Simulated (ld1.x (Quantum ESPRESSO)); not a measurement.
# neptunium (Np): excitation energies, all-electron against TM

Np, norm-conserving Troullier–Martins (Kleinman–Bylander form), made with ld1.x (Quantum ESPRESSO) 7.5 (PBE, fully relativistic). Core [Xe] 4f14 5d10, reference 5f4 6s2 6p6 6d1 7s0 7p0 (charge +2). Waves: 6p (bound): rc 1.65 bohr; 6d (bound): rc 2.95 bohr; 5f (bound): rc 1.15 bohr; 6s (bound): rc 1.55 bohr. Local part: the s channel. Core correction: Bessel-smoothed model core, default radius (core density twice the valence density).

Open shells are filled in proportion to 2j + 1 (rel_dist='average').

Energies are relative to the spin-unpolarised reference configuration 5f4 6s2 6p6 6d1 7s0 7p0; without spin polarisation the order of configurations can differ from experiment. Not all tests gave a result: 1 of 7 tests not solved or not reliable. Left out of the table: 5f4 6s2 6p6 6d1 7s0 7p1 (solver errors, printed error -4.3 eV). The frozen-core shift is the all-electron ΔE with the core orbitals held at their reference shape minus the fully relaxed ΔE.

(1) Give the all-electron excitation energy and the error of the potential for: 5f4 6s2 6p6 6d1 7s2 7p0; 5f4 6s2 6p6 6d1 7s1 7p0; 5f4 6s2 6p6 6d0 7s0 7p0; 5f5 6s2 6p6 6d0 7s2 7p0; 5f5 6s2 6p6 6d1 7s0 7p0; 5f3 6s2 6p6 6d1 7s2 7p0.

Levels in the configuration 5f5 6s2 6p6 6d1 7s0 7p0:

| level | all-electron (eV) | pseudo (eV) |
| --- | --- | --- |
| 5f j=5/2 | -6.795 | -6.722 |
| 5f j=7/2 | -5.918 | -5.858 |
| 6s j=1/2 | -51.933 | -51.950 |
| 6p j=1/2 | -33.848 | -33.885 |
| 6p j=3/2 | -24.736 | -24.791 |
| 6d j=3/2 | -6.514 | -6.549 |
| 6d j=5/2 | -6.030 | -6.065 |

An occupied level of the Bessel-basis test differs from the generator's by 0.86 Ry, so cutoffs and ghosts were not judged.

## Answers

(1)

| valence configuration | charge | ΔE all-electron (eV) | error AE − PS (meV) | frozen-core shift (meV) |
| --- | --- | --- | --- | --- |
| 5f4 6s2 6p6 6d1 7s2 7p0 | 0 | -19.082 | +144 | 0.0 |
| 5f4 6s2 6p6 6d1 7s1 7p0 | +1 | -12.255 | +93 | 0.0 |
| 5f4 6s2 6p6 6d0 7s0 7p0 | +3 | 18.318 | -8.4 | +0.2 |
| 5f5 6s2 6p6 6d0 7s2 7p0 | 0 | -19.890 | +32 | +26 |
| 5f5 6s2 6p6 6d1 7s0 7p0 | +1 | -11.586 | -43 | +24 |
| 5f3 6s2 6p6 6d1 7s2 7p0 | +1 | -9.705 | +210 | +52 |

These tests converged, but a pseudo level misses the all-electron one widely, so the file describes the atom poorly there or has found another state: 5f4 6s2 6p6 6d1 7s1 7p0: empty 7p by 4.3 eV.

Run time: the run behind this took 5.7 s (wall time) on one thread (processor not recorded).
